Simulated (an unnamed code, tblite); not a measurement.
Compound nanocrystal family: gap (eV) at several levels, gas phase, relaxed structures; the unnamed code, xTB through tblite. Core potentials for In in the def2 sets, no spin–orbit coupling. A dash marks a value that wasn't run or was left out as unsound. The structures are stationary points that may keep the symmetry of their start.

| species | state | geometry | GFN1-xTB | GFN2-xTB | PBE-D4/def2-SVP | PBE-D4/def2-TZVP | PBE0-D4/def2-TZVP |
| --- | --- | --- | --- | --- | --- | --- | --- |
| B6P6H22, cut from zinc blende, rod | singlet | r2SCAN-D4/def2-SVP | 5.30 | 4.38 | 4.93 | – | – |
| In3P3H12, cut from wurtzite | singlet | r2SCAN-D4/def2-SVP | 4.54 | 4.19 | 4.92 | 4.77 | 6.55 |
| Ga10As10H30, cut from zinc blende | singlet | PBE-D4/def2-SVP | 3.63 | 3.47 | 3.66 | 3.62 | 5.28 |
| Ga6N7H20⁺, cut from zinc blende | singlet | r2SCAN-D4/def2-SVP | 5.43 | 4.74 | 5.03 | 4.79 | 6.86 |
| Ga8N8H22, cut from wurtzite | singlet | r2SCAN-D4/def2-SVP | 5.21 | 5.25 | 5.44 | 5.21 | 7.20 |
| C16H36Si16, cut from zinc blende | singlet | PBE-D4/def2-SVP | 4.50 | 4.18 | 4.81 | 4.62 | 6.50 |

Question: Estimate the column for PBE0-D4/def2-SVP.

Answer: B6P6H22, cut from zinc blende, rod 6.91; In3P3H12, cut from wurtzite 6.66; Ga10As10H30, cut from zinc blende 5.34; Ga6N7H20⁺, cut from zinc blende 7.15; Ga8N8H22, cut from wurtzite 7.50; C16H36Si16, cut from zinc blende 6.70.
